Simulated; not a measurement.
The radon ion Rn+, configuration [Hg] 6p5. Method: Dirac Kohn-Sham, BLYP, spin-unpolarised, spherical densities, finite nucleus; open shells fill j = l - 1/2 first; Fermi nuclear charge, rms radius 5.6915 fm; computed with a radial shooting solver on a logarithmic mesh with Libxc functionals.

Normalised radial functions P(r) = r R(r) (large component), r in bohr:

r,6s1/2,6p3/2
0.001444,0.0584,0.0015
0.001681,0.0641,0.0019
0.001957,0.0701,0.0025
0.002278,0.0762,0.0033
0.002652,0.0822,0.0044
0.003087,0.0881,0.0057
0.003594,0.0935,0.0075
0.004184,0.0981,0.0097
0.004832,0.1013,0.0124
0.005625,0.1030,0.0159
0.006548,0.1024,0.0204
0.007623,0.0988,0.0260
0.008874,0.0914,0.0327
0.01033,0.0796,0.0409
0.01203,0.0627,0.0505
0.014,0.0403,0.0614
0.0163,0.0124,0.0735
0.01882,-0.0184,0.0856
0.02192,-0.0540,0.0981
0.02551,-0.0902,0.1091
0.0297,-0.1231,0.1167
0.03458,-0.1473,0.1185
0.04025,-0.1569,0.1119
0.04686,-0.1463,0.0943
0.05455,-0.1112,0.0641
0.06351,-0.0514,0.0212
0.07335,0.0232,-0.0285
0.08539,0.1086,-0.0842
0.0994,0.1821,-0.1329
0.1157,0.2205,-0.1618
0.1347,0.2037,-0.1580
0.1568,0.1232,-0.1137
0.1826,-0.0096,-0.0312
0.2126,-0.1602,0.0735
0.2474,-0.2776,0.1720
0.2858,-0.3116,0.2287
0.3327,-0.2371,0.2225
0.3873,-0.0584,0.1388
0.4509,0.1724,-0.0069
0.5249,0.3743,-0.1741
0.6111,0.4667,-0.3093
0.7114,0.4012,-0.3636
0.8281,0.1814,-0.3093
0.9641,-0.1365,-0.1507
1.113,-0.4502,0.0648
1.296,-0.7146,0.3121
1.509,-0.8572,0.5289
1.757,-0.8651,0.6763
2.045,-0.7623,0.7354
2.381,-0.5945,0.7087
2.772,-0.4119,0.6155
3.227,-0.2527,0.4850
3.756,-0.1362,0.3464
4.338,-0.0666,0.2288
5.05,-0.0267,0.1317
5.879,-0.0089,0.0662
6.844,-0.0024,0.0286
7.968,-0.0005,0.0104

6s1/2: eigenvalue -30.236 eV, 5 radial nodes at r = 0.0173, 0.0703, 0.181, 0.403, 0.906 bohr, <r> = 1.84 bohr, 90 % of the charge inside 2.65 bohr. 6p3/2: eigenvalue -14.582 eV, 4 radial nodes at r = 0.0677, 0.191, 0.448, 1.07 bohr, <r> = 2.45 bohr, 90 % of the charge inside 3.61 bohr.

The run behind this took 0.18 s of wall time on one thread (processor not recorded).
